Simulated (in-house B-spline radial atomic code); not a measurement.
Orbital energies and mean radii along the 66-electron series, configuration [Kr] 4d10 4f14 5s2 5p4. The effective charge is n√(-2ε), a non-relativistic measure. Computed with a B-spline radial code for spherical atoms: Dirac-Hartree-Fock, average of the configuration, finite nuclei.

For ions that NIST doesn't list, the configuration is carried over from the isoelectronic series.

```tsv
ion	Z	energy of 4f7/2 (Eh)	mean radius of 4f7/2 (bohr)	energy of 4d5/2 (Eh)	mean radius of 4d5/2 (bohr)	energy of 4f5/2 (Eh)	mean radius of 4f5/2 (bohr)	energy of 4d3/2 (Eh)	mean radius of 4d3/2 (bohr)	effective charge of 4f7/2
Rn20+	86	-25.201	0.39762	-36.687	0.39826	-25.474	0.39246	-37.813	0.38794	28.398
Fr21+	87	-27.225	0.38799	-39.003	0.39071	-27.52	0.3829	-40.205	0.38042	29.516
Ra22+	88	-29.313	0.37888	-41.385	0.38343	-29.632	0.37384	-42.667	0.37317	30.627
Ac23+	89	-31.465	0.37025	-43.833	0.37641	-31.81	0.36525	-45.198	0.36617	31.732
Th24+	90	-33.682	0.36204	-46.346	0.36963	-34.053	0.35708	-47.798	0.35941	32.83
Pa25+	91	-35.962	0.35423	-48.923	0.36309	-36.361	0.34931	-50.468	0.35288	33.923
U26+	92	-38.306	0.34679	-51.566	0.35677	-38.734	0.34189	-53.207	0.34656	35.011
Np27+	93	-40.713	0.33968	-54.274	0.35066	-41.172	0.33481	-56.015	0.34046	36.094
Pu28+	94	-43.183	0.33289	-57.046	0.34476	-43.674	0.32804	-58.893	0.33455	37.173
Am29+	95	-45.715	0.32639	-59.882	0.33904	-46.241	0.32156	-61.84	0.32883	38.248
Cm30+	96	-48.311	0.32017	-62.783	0.33351	-48.872	0.31534	-64.856	0.32329	39.318
Bk31+	97	-50.969	0.31419	-65.747	0.32815	-51.568	0.30938	-67.941	0.31792	40.386
Cf32+	98	-53.689	0.30846	-68.776	0.32295	-54.327	0.30365	-71.096	0.31271	41.449
Es33+	99	-56.471	0.30294	-71.869	0.31792	-57.151	0.29814	-74.321	0.30767	42.51
Fm34+	100	-59.316	0.29764	-75.026	0.31304	-60.038	0.29284	-77.615	0.30277	43.567
Md35+	101	-62.222	0.29253	-78.247	0.3083	-62.989	0.28773	-80.978	0.29801	44.622
No36+	102	-65.19	0.28761	-81.532	0.3037	-66.004	0.2828	-84.412	0.29339	45.674
Lr37+	103	-68.22	0.28286	-84.88	0.29923	-69.083	0.27805	-87.915	0.2889	46.723
Rf38+	104	-71.311	0.27827	-88.292	0.29489	-72.225	0.27346	-91.488	0.28453	47.77
Db39+	105	-74.463	0.27385	-91.767	0.29067	-75.43	0.26903	-95.131	0.28029	48.814
Sg40+	106	-77.677	0.26956	-95.307	0.28657	-78.699	0.26474	-98.845	0.27616	49.856
Bh41+	107	-80.951	0.26542	-98.909	0.28258	-82.032	0.26059	-102.63	0.27214	50.896
```

Task: How does the screening of 4f7/2 change?

Result: Z less the effective charge goes from 57.60 at Z = 86 to 56.10 at Z = 107; as the effective charge is taken from the energy by the non-relativistic formula, relativistic binding enters this too.

Cost: 22 timed runs behind this took 0.86 to 1.9 s of wall time each (median 1.1 s), on one thread (processor not recorded).
